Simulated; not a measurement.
The numbers below are computed, except where a source is named.
Q: The mean radii <r> (bohr) of the occupied orbitals of an atom or ion are listed with their occupations. Code: a radial shooting solver on a logarithmic mesh with Libxc functionals. Model: Dirac Kohn-Sham, BLYP, spin-unpolarised, spherical densities, finite nucleus; Fermi nuclear charge, rms radius of each element as measured or else 0.836 A^(1/3) + 0.57 fm.

| orbital | occ. | <r> |
|---|---|---|
| 1s1/2 | 2 | 0.01480 |
| 2s1/2 | 2 | 0.06119 |
| 2p1/2 | 2 | 0.04985 |
| 2p3/2 | 4 | 0.05926 |
| 3s1/2 | 2 | 0.1535 |
| 3p1/2 | 2 | 0.1439 |
| 3p3/2 | 4 | 0.1589 |
| 3d3/2 | 4 | 0.1362 |
| 3d5/2 | 1 | 0.1407 |

Name the element and its charge. Open shells, if any, fill j = l - 1/2 first.

A: Z = 87, francium, charge +64: Fr64+ in [Ar] 3d5. The 1s radius gives Z: for a bare nucleus <r> = (2 gamma + 1)/(2Z) with gamma = sqrt(1 - (Z/c)^2), 0.01463 bohr for Z = 87, and screening makes it slightly larger (0.01480 here). The occupations add up to 23, and the charge is Z minus that.

The calculation behind this took 0.1 s of wall time on one thread (processor not recorded).
